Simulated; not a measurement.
Input (CCSD(T)/aug-cc-pVTZ):

Input:
```yaml
crystal:
  periodic: [false, false, false]
  atoms:
    - {symbol: Ge, position_ang: [-0.01667653, -0.02374786, -0.02936325]}
    - {symbol: H, position_ang: [0.55173632, -0.94519677, 1.07018852]}
    - {symbol: H, position_ang: [-1.12441123, 0.88709926, 0.54024778]}
    - {symbol: H, position_ang: [1.10632396, 0.81802910, -0.67081224]}
basis:
  gaussian:
    orbitals: aug-cc-pVTZ
total_charge: 1
magnetization: {spin_polarized: false}
correlation: {method: ccsd_t, electrons: outside_noble_gas}
```

Output:

```
Functional definition: HF
integrals: 0.22 GiB planned
744 factors; integrals over basis functions are off by at most 1.0e-3 eV
mean field: 0.34 GiB planned
mean field evaluation 1: about -56512.2225 eV, gradient 1.1e1 eV
mean field evaluation 2: about -56512.2343 eV, gradient 1.1e1 eV
mean field evaluation 4: about -56512.6686 eV, gradient 6.5e-1 eV
mean field evaluation 8: about -56512.6706 eV, gradient 3.4e-4 eV
mean field evaluation 16: about -56512.6706 eV, gradient 3.2e-2 eV
mean field -56512.67064143 eV, -2076.8023404085 hartree, gradient 1.9e-6 eV, S^2 0.000000; 0 other end points of the search recorded, 0 dependent functions left out
14 core orbitals not correlated
reference -56512.67064143 eV, -2076.8023404085 hartree; 3, 3 occupied and 111, 111 virtual orbitals, 744 factors
second order -2.81289297 eV of doubles, -0.00000000 eV of singles
coupled cluster: 0.41 GiB planned
cycle   1  -3.26618311 eV  change   -4.5e-1 eV  update   5.3e-2
cycle   2  -3.46829227 eV  change   -2.0e-1 eV  update   2.0e-2
cycle   3  -3.47160046 eV  change   -3.3e-3 eV  update   4.4e-3
cycle   4  -3.47140382 eV  change    2.0e-4 eV  update   1.4e-3
cycle   5  -3.47132846 eV  change    7.5e-5 eV  update   4.3e-4
cycle   6  -3.47124116 eV  change    8.7e-5 eV  update   1.2e-4
cycle   7  -3.47127203 eV  change   -3.1e-5 eV  update   3.5e-5
cycle   8  -3.47128221 eV  change   -1.0e-5 eV  update   9.5e-6
cycle   9  -3.47127874 eV  change    3.5e-6 eV  update   2.2e-6
perturbative correction -0.06751516 eV, -0.0024811363 hartree
Total energy: -56516.20943533 eV, -2076.9323886856 hartree
```

This state (charge 1, singlet) is run at the relaxed geometry of the species with charge 0 and multiplicity 2.
